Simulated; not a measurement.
A structure relaxed at PBE-D4/def2-SVP, charge -1, doublet:

Cartesian coordinates in Å:
```
W 0.348 0.315 -0.355
S 1.648 1.481 -1.682
O -1.414 0.073 -1.233
C -2.489 0.964 -1.269
H -3.458 0.406 -1.334
H -2.433 1.631 -2.167
H -2.518 1.619 -0.367
O -0.641 1.566 0.825
C -0.189 2.176 1.998
H 0.550 1.540 2.539
H -1.047 2.388 2.684
H 0.309 3.156 1.780
O 1.351 -0.130 1.297
C 2.268 -1.165 1.495
H 2.273 -1.482 2.569
H 3.310 -0.838 1.242
H 2.034 -2.053 0.862
O 0.590 -1.610 -0.773
C -0.001 -2.345 -1.802
H -1.012 -1.955 -2.066
H -0.100 -3.421 -1.508
H 0.622 -2.314 -2.733
```

(1) Give its formula, name or SMILES.

(2) Summarise the bond lengths by kind (pairs closer than 1.2 times the sum of covalent radii, bridged metal pairs left out).

Results:

(1) [WS(OMe)4]- (C₄H₁₂O₄SW⁻).

(2) 4 × C–O 1.40 Å; 4 × O–W 1.98 Å; 1 × S–W 2.19 Å; 12 × C–H 1.12 Å. The metal has 5 neighbours: S 2.19 Å, O 1.98 Å, O 1.98 Å, O 1.98 Å, O 1.98 Å.

In the def2 sets W takes a core potential; there is no spin–orbit coupling. The highest occupied level of the charge -1 doublet lies above zero (up to 1.25 eV). It is a level of α spin, whose loss leaves a singlet; that state wasn't run at this geometry and level. The electron is either unbound and held by the finite basis, or the level is raised by self-interaction error. The relaxation made no stability test and no search for a lower SCF solution. No other spin state of charge -1 was run.

Timing: the PBE-D4/def2-SVP relaxation behind this (22 atoms in its input) took 2.5 min of wall time on 4 threads of Arm Neoverse V1. Launch command: `dft run in.yaml --threads 4 --pin off --events-out ev --progress --plain --max-ram 6963MiB`. The host was shared with other jobs. The program was a development build.
